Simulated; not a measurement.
Reaction (ligand exchange at a Zn–O bond): `OB(O)[O][Zn][F]` + CH₃OH → `C[O][Zn][F]` + `OB(O)O`

Isolated molecules relaxed with PBE0-D4/def2-TZVP; ΔE leaves out vibrations. CCSD(T)/CBS is the MP2 limit (def2-TZVPP, def2-QZVPP) plus CCSD(T) − MP2 in def2-TZVPP, frozen cores. This one scheme is used for every species. Functionals use def2-TZVPP. B3LYP here is the variant with VWN-RPA as its local correlation; programs differ in this. Scalar relativity is left out up to krypton. Each species was taken in one conformer, which may not be the lowest.

Task: Is it downhill or uphill in electronic energy at CCSD(T)/CBS, and by how much? (Estimate.)

Result: Computed: Uphill: ΔE = +9.5 kJ/mol.

Task: What do these levels give: PBE-D4, r2SCAN-D4, ωB97M-V, B2PLYP, r2SCAN, PBE0, B3LYP, SCS-MP2/def2-TZVPP, HF/def2-QZVPP, MP2/def2-QZVPP, SCS-MP2/def2-QZVPP, CCSD/CBS(def2)? (Estimate.)

Result: the program gave: PBE-D4 2.1, r2SCAN-D4 5.3, ωB97M-V 7.8, B2PLYP 4.5, r2SCAN 5.0, PBE0 4.9, B3LYP 1.7, SCS-MP2/def2-TZVPP 9.1, HF/def2-QZVPP 10.4, MP2/def2-QZVPP 7.6, SCS-MP2/def2-QZVPP 8.3, CCSD/CBS(def2) 9.3 kJ/mol.

Largest T1 diagnostic among the species: 0.017.

From PBE to PBE0 (25 % exact exchange), in def2-TZVPP and without D4, ΔE moves by +3.9 kJ/mol.

Wall times of runs on species here (6 to 8 atoms): PBE-D4/def2-TZVPP single point (4 runs), 1.2 to 8 s each; PBE0-D4/def2-TZVP vibrational analysis (2 runs), 29 s to 2.6 min each. They ran on 2 to 4 threads of AMD EPYC 7R13 or Arm Neoverse V2 (where recorded). Some hosts were shared with other jobs. The program was a development build.
